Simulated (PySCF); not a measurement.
Identify the unknown among the candidates.

All candidates are C4H8O2Si2.

| technique | computed result |
| --- | --- |
| 1H NMR | chemical shifts (computed TMS as zero) by class: 6.24 (1 H), 6.09 (1 H), 6.00 (1 H), 5.20 (3 H), 4.63 (1 H), 2.28 (1 H) ppm [GIAO PBE0/pcSseg-1] |
| 13C NMR | chemical shifts (computed TMS as zero) by class: 140.2 (1 C), 124.4 (1 C), 107.4 (1 C), 101.2 (1 C) ppm [GIAO PBE0/pcSseg-1] |
| Rotational structure | rotational constants A, B, C: 1.802, 0.710, 0.531 GHz [GFN2-xTB] |
| Dipole | 2.26 D [PBE0/pcSseg-1] |
| NMR, other nuclei | isotropic shieldings of nuclei other than C and H, by class: 278 (1 O), 286 (1 O), 395 (1 Si), 411 (1 Si) ppm [GIAO PBE0/pcSseg-1] |

The electronic properties come from PySCF, for the isolated species, density fitting. Levels stand in brackets. Geometry: GFN2-xTB, one conformer, isolated molecule. Each NMR value is the plain mean over a class of atoms that symmetry, rotation or inversion makes alike.

**Question.** Which candidate is it?
A. `C=CC#C[Si@H](O)O[SiH3]`
B. `C#C[Si](O)(O)[SiH2]C=C`
C. `O=C1OC[Si@H]1[SiH]1CC1`

**Answer.** A. It is `C=CC#C[Si@H](O)O[SiH3]`. Numbering: `[CH2:1]=[CH:2][C:3]#[C:4][Si@H:5]([OH:6])[O:7][SiH3:8]`. Its formula, C4H8O2Si2, gives 3 degrees of unsaturation: 0 rings and 3 π bonds in the structure found. 4 carbons fall into 4 classes; from least to most shielded: terminal =CH2 carbon [C1] (140.2 ppm), alkene CH carbon [C2] (124.4 ppm), alkyne carbon [C3] (107.4 ppm), alkyne carbon [C4] (101.2 ppm). Hydrogen classes from least to most shielded: 1 H on a terminal =CH2 carbon, C1 (6.24 ppm), 1 H on an alkene CH carbon, C2 (6.09 ppm), 1 H on a terminal =CH2 carbon, C1 (6.00 ppm), 3 H on an oxygen-bound silicon, Si8 (5.20 ppm), 1 H on an oxygen-bound silicon, Si5 (4.63 ppm), 1 H on a silanol oxygen, O6 (2.28 ppm). The other shieldings belong to: 278 ppm, silanol oxygen [O6]; 286 ppm, siloxane oxygen [O7]; 395 ppm, oxygen-bound silicon [Si8]; 411 ppm, oxygen-bound silicon [Si5]. The optimised geometry has point group C1 and is an asymmetric top.

The others, at the same levels:
- `C#C[Si](O)(O)[SiH2]C=C` fails: its computed 13C shifts are 147.5 (1 C), 135.3 (1 C), 98.2 (1 C), 93.7 (1 C) ppm, 1H shifts are 6.96 (1 H), 6.52 (1 H), 6.39 (1 H), 4.06 (2 H), 1.91 (1 H), 1.90 (2 H) ppm and rotational constant A is 2.262 GHz (against 1.802 GHz).
- `O=C1OC[Si@H]1[SiH]1CC1` fails: its computed 13C shifts are 180.1 (1 C), 55.6 (1 C), -1.6 (1 C), -1.7 (1 C) ppm, 1H shifts are 5.53 (1 H), 4.17 (1 H), 4.01 (1 H), 2.63 (1 H), 0.95 (1 H), 0.89 (1 H), 0.58 (1 H), 0.54 (1 H) ppm and rotational constant A is 3.299 GHz (against 1.802 GHz).

Each candidate is one conformer, not necessarily the lowest. Dipoles, sizes and rotational constants follow the conformer. The torsions of the flexible species, by atom-mapped SMILES:
- `[CH2:1]=[CH:2][C:3]#[C:4][Si@H:5]([OH:6])[O:7][SiH3:8]`: C4–Si5–O7–Si8 -57°, H–O6–Si5–C4 -70°
- `[CH:1]#[C:2][Si:3]([OH:4])([OH:5])[SiH2:6][CH:7]=[CH2:8]`: C2–Si3–Si6–C7 -147°, Si3–Si6–C7–C8 11°, H–O4–Si3–C2 -61°, H–O5–Si3–C2 -73°
- `[O:1]=[C:2]1[O:3][CH2:4][Si@H:5]1[SiH:6]1[CH2:7][CH2:8]1`: C4–Si5–Si6–C7 -96°

Cost: 5 timed runs behind this (inputs of 16 atoms) took 65 s to 1.8 min of wall time each (median 88 s), on one thread of various Arm Neoverse and Intel Xeon processors. The hosts were shared with other jobs, which can slow a run.
